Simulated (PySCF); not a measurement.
Species: C3H4GeO.
Atom-mapped SMILES: `[CH:1]#[C:2][GeH2:3][CH:4]=[O:5]` (hydrogens: H6 on C1; H7, H8 on Ge3; H9 on C4)

Method used: PBE0-D3(BJ)/def2-SVP geometry optimisation, gas phase in PySCF 2.14.0.

(1) What internal coordinates does the optimisation give?

Results:

(1) 
```json
{"bond": "C1≡C2", "length (Å)": "1.217", "order": "triple"}
{"bond": "C2–Ge3", "length (Å)": "1.900", "order": "single"}
{"bond": "Ge3–C4", "length (Å)": "2.005", "order": "single"}
{"bond": "C4=O5", "length (Å)": "1.200", "order": "double"}
{"bond": "C1–H6", "length (Å)": "1.076", "order": "single"}
{"bond": "Ge3–H7, Ge3–H8", "length (Å)": "1.535", "order": "single"}
{"bond": "C4–H9", "length (Å)": "1.125", "order": "single"}
```

Bonds in one row agree within 0.01 Å and their mean is given. Orders are formal, as drawn. A selection of angles:
```json
{"angle": "C2–C1–H6", "degrees": "179.4"}
{"angle": "C1–C2–Ge3", "degrees": "176.9"}
{"angle": "C2–Ge3–C4", "degrees": "108.3"}
{"angle": "C2–Ge3–H7", "degrees": "109.4"}
{"angle": "C4–Ge3–H7", "degrees": "108.9"}
{"angle": "H7–Ge3–H8", "degrees": "110.6"}
{"angle": "Ge3–C4–O5", "degrees": "121.1"}
{"angle": "Ge3–C4–H9", "degrees": "117.7"}
{"angle": "O5–C4–H9", "degrees": "121.2"}
```

Dihedral angles: C2–Ge3–C4–O5 -166° (antiperiplanar). The mirror-image conformer, all signs reversed, is as good.

Ge3 (germanium bonded to 2 C and 2 H) is tetrahedral (angles from 108.3° to 110.6°). The 2 C–Ge bonds span 1.900 Å (C2–Ge3, drawn single) to 2.005 Å (Ge3–C4, drawn single), a spread of 0.105 Å.

Point group: C1 (no symmetry element, even within 0.4 Å). No frequency check. One conformer, not necessarily the lowest.

Cost: the PBE0-D3(BJ)/def2-SVP geometry optimisation behind this (9 atoms in its input) took 94 s (wall time) on one thread of Arm Neoverse V1, with a peak memory of 0.43 GiB. The host was shared with other jobs, which can slow a run.
